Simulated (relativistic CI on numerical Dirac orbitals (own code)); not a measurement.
**Forbidden lines of Hs101+**

Method of calculation: Dirac-Coulomb-Breit CI, orbitals from a KLI potential per configuration, model QED (radiative potential, 1s self-energy scaled to tabulated hydrogen-like ionisation energies), unscaled Slater integrals (own radial code, finite nucleus).

Configurations in the expansion (outside the closed core 1s2): 2s2 2p3, 2s 2p4, 2p5, 2s2 2p2 3s, 2s2 2p2 3p, 2s2 2p2 3d, 2p4 3s, 2p4 3p, 2s 2p3 3s, 2p4 3d, 2s 2p3 3p, 2s2 2p2 4s, 2s2 2p2 4p, 2s 2p3 3d, 2s2 2p2 4d, 2s2 2p 3s2. Levels of other configurations are missing.

| λ vac (nm) | Lower | Upper | Type | A (s⁻¹) | gf | Branching (%) |
| --- | --- | --- | --- | --- | --- | --- |
| 0.04043 | 2s2 2p3 2P°_3/2 [1] | 2s 2p3 3d 2F°_7/2 [66] | E2 | 1.14e+14 | 2.23e-02 | 21.9 |
| 0.04045 | 2s2 2p3 2P°_3/2 [1] | 2s 2p3 3d 4D°_5/2 [64] | E2 | 6.71e+13 | 9.87e-03 | 7.0 |
| 0.04129 | 2s2 2p3 2P°_3/2 [1] | 2s2 2p2 3p 2P°_1/2 [48] | E2 | 8.32e+12 | 4.25e-04 | 5.7 |
| 0.04135 | 2s2 2p3 2P°_3/2 [1] | 2s2 2p2 3p 2D°_5/2 [47] | E2 | 1.21e+13 | 1.86e-03 | 10.1 |
| 0.04136 | 2s2 2p3 2P°_3/2 [1] | 2s2 2p2 3p 4S°_3/2 [46] | M1 | 2.43e+12 | 2.49e-04 | 2.1 |
| 0.04142 | 2s2 2p3 2P°_3/2 [1] | 2s2 2p2 3p 2F°_7/2 [45] | E2 | 1.45e+13 | 2.98e-03 | 12.0 |
| 0.04142 | 2s2 2p3 2P°_3/2 [1] | 2s2 2p2 3p 2D°_3/2 [44] | E2 | 1.22e+13 | 1.25e-03 | 10.1 |
| 0.04143 | 2s2 2p3 2P°_3/2 [1] | 2s2 2p2 3p 2P°_1/2 [43] | E2 | 6.21e+12 | 3.20e-04 | 5.3 |
| 0.04143 | 2s2 2p3 2P°_3/2 [1] | 2s2 2p2 3p 4D°_5/2 [42] | M1 | 2.43e+12 | 3.75e-04 | 2.1 |
| 0.04143 | 2s2 2p3 2P°_3/2 [1] | 2s2 2p2 3p 4D°_5/2 [42] | E2 | 2.66e+12 | 4.10e-04 | 2.3 |
| 0.04399 | 2s2 2p3 2P°_3/2 [1] | 2s2 2p2 4p 2P°_3/2 [37] | E2 | 6.24e+12 | 7.24e-04 | 3.1 |
| 0.05757 | 2s2 2p3 2D°_5/2 [3] | 2s2 2p2 3d 2G_9/2 [61] | M2 | 1.71e+12 | 8.48e-04 | 52.8 |
| 0.05919 | 2s2 2p3 4S°_3/2 [2] | 2s2 2p2 3p 2P°_1/2 [48] | E2 | 1.04e+13 | 1.09e-03 | 7.2 |
| 0.05923 | 2s2 2p3 2D°_5/2 [3] | 2s2 2p2 3p 2P°_1/2 [48] | E2 | 1.84e+13 | 1.94e-03 | 12.7 |
| 0.05948 | 2s2 2p3 4S°_3/2 [2] | 2s2 2p2 3p 2D°_3/2 [44] | E2 | 3.36e+12 | 7.14e-04 | 2.8 |
| 0.05949 | 2s2 2p3 4S°_3/2 [2] | 2s2 2p2 3p 2P°_1/2 [43] | E2 | 7.96e+12 | 8.44e-04 | 6.8 |
| 0.05950 | 2s2 2p3 4S°_3/2 [2] | 2s2 2p2 3p 4D°_5/2 [42] | E2 | 9.02e+12 | 2.87e-03 | 7.8 |
| 0.05952 | 2s2 2p3 2D°_5/2 [3] | 2s2 2p2 3p 2F°_7/2 [45] | E2 | 1.02e+13 | 4.33e-03 | 8.5 |
| 0.05952 | 2s2 2p3 2D°_5/2 [3] | 2s2 2p2 3p 2D°_3/2 [44] | E2 | 7.75e+12 | 1.65e-03 | 6.5 |
| 0.05953 | 2s2 2p3 2D°_5/2 [3] | 2s2 2p2 3p 2P°_1/2 [43] | E2 | 3.42e+12 | 3.64e-04 | 2.9 |
| 0.05959 | 2s2 2p3 2P°_3/2 [1] | 2s2 2p2 3p 2P°_3/2 [16] | E2 | 1.42e+13 | 3.03e-03 | 12.8 |
| 0.05967 | 2s2 2p3 2P°_1/2 [4] | 2s2 2p2 3p 2D°_5/2 [47] | E2 | 5.70e+12 | 1.83e-03 | 4.8 |
| 0.05968 | 2s 2p4 4P_5/2 [5] | 2s 2p3 3p 4D_7/2 [56] | E2 | 1.01e+13 | 4.31e-03 | 9.3 |
| 0.05969 | 2s2 2p3 2P°_1/2 [4] | 2s2 2p2 3p 4S°_3/2 [46] | E2 | 5.63e+12 | 1.20e-03 | 4.9 |
| 0.06786 | 2s2 2p3 4S°_3/2 [2] | 2s2 2p2 3p 2P°_3/2 [28] | M1 | 1.62e+12 | 4.48e-04 | 3.4 |
| 0.06786 | 2s2 2p3 4S°_3/2 [2] | 2s2 2p2 3p 2P°_3/2 [28] | E2 | 1.80e+12 | 4.98e-04 | 3.8 |
| 0.06792 | 2s2 2p3 2D°_5/2 [3] | 2s2 2p2 3p 2P°_3/2 [28] | E2 | 1.28e+13 | 3.54e-03 | 26.7 |
| 0.06827 | 2s2 2p3 4S°_3/2 [2] | 2s2 2p2 3p 2F°_5/2 [27] | E2 | 3.30e+12 | 1.38e-03 | 13.7 |
| 0.06830 | 2s2 2p3 4S°_3/2 [2] | 2s2 2p2 3p 4D°_3/2 [26] | E2 | 1.33e+13 | 3.73e-03 | 59.0 |
| 0.06831 | 2s2 2p3 4S°_3/2 [2] | 2s2 2p2 3p 4P°_1/2 [25] | E2 | 7.11e+12 | 9.95e-04 | 33.5 |
| 0.06832 | 2s2 2p3 2P°_1/2 [4] | 2s2 2p2 3p 2P°_3/2 [28] | E2 | 2.64e+12 | 7.40e-04 | 5.5 |
| 0.06833 | 2s2 2p3 2D°_5/2 [3] | 2s2 2p2 3p 2F°_5/2 [27] | M1 | 1.61e+12 | 6.76e-04 | 6.7 |
| 0.06833 | 2s2 2p3 2D°_5/2 [3] | 2s2 2p2 3p 2F°_5/2 [27] | E2 | 1.32e+13 | 5.54e-03 | 54.9 |
| 0.06835 | 2s2 2p3 2D°_5/2 [3] | 2s2 2p2 3p 4D°_3/2 [26] | M1 | 2.21e+12 | 6.19e-04 | 9.8 |
| 0.06836 | 2s2 2p3 2D°_5/2 [3] | 2s2 2p2 3p 4P°_1/2 [25] | E2 | 4.73e+12 | 6.63e-04 | 22.3 |
| 0.06845 | 2s2 2p3 2P°_3/2 [1] | 2s2 2p2 3p 2P°_1/2 [9] | M1 | 3.40e+12 | 4.77e-04 | 12.6 |
| 0.06845 | 2s2 2p3 2P°_3/2 [1] | 2s2 2p2 3p 2P°_1/2 [9] | E2 | 2.35e+13 | 3.30e-03 | 87.1 |
| 0.06873 | 2s2 2p3 2P°_1/2 [4] | 2s2 2p2 3p 2F°_5/2 [27] | E2 | 4.59e+12 | 1.95e-03 | 19.1 |
| 0.06875 | 2s2 2p3 2P°_1/2 [4] | 2s2 2p2 3p 4D°_3/2 [26] | E2 | 1.97e+12 | 5.58e-04 | 8.7 |
| 0.13381 | 2s2 2p3 4S°_3/2 [2] | 2s2 2p3 2P°_3/2 [10] | M1 | 6.05e+12 | 6.49e-03 | 35.8 |
| 0.13467 | 2s2 2p3 2P°_3/2 [1] | 2s2 2p3 2P°_1/2 [4] | M1 | 3.00e+12 | 1.63e-03 | 95.0 |
| 0.13588 | 2s2 2p2 3d 2D_5/2 [18] | 2s2 2p2 3d 4D_7/2 [60] | M1 | 3.49e+12 | 7.73e-03 | 4.0 |
| 0.13601 | 2s2 2p2 3p 2P°_3/2 [16] | 2s2 2p2 3p 4D°_5/2 [42] | M1 | 3.63e+12 | 6.04e-03 | 3.1 |
| 0.13626 | 2s2 2p3 2P°_3/2 [1] | 2s2 2p3 2D°_5/2 [3] | M1 | 9.64e+11 | 1.61e-03 | 82.2 |
| 0.13647 | 2s2 2p3 2P°_3/2 [1] | 2s2 2p3 4S°_3/2 [2] | M1 | 5.84e+12 | 6.53e-03 | 99.0 |

Terms are leading LS components. Brackets give the number of a level in order of energy, since labels repeat. The list gives strong lines, with weight on those to low levels, among the lowest 135 of 331 levels, so that lines to higher ones, which can be the strongest, are missing. Levels whose partners in the same complex of configurations lie outside the list can be far off, and so can their lines. Rates are taken at the computed energies, electric ones in the length gauge.

At this charge energies of transitions that change n are usually good to better than 1 %, and those within a shell (Δn = 0) to a few per cent.

LS names give the leading component of a level, which can be under half, so a name can repeat, a term be missing and a line seem to break the LS rules.

Time and hardware: the run behind this took 1 s on one thread (processor not recorded).
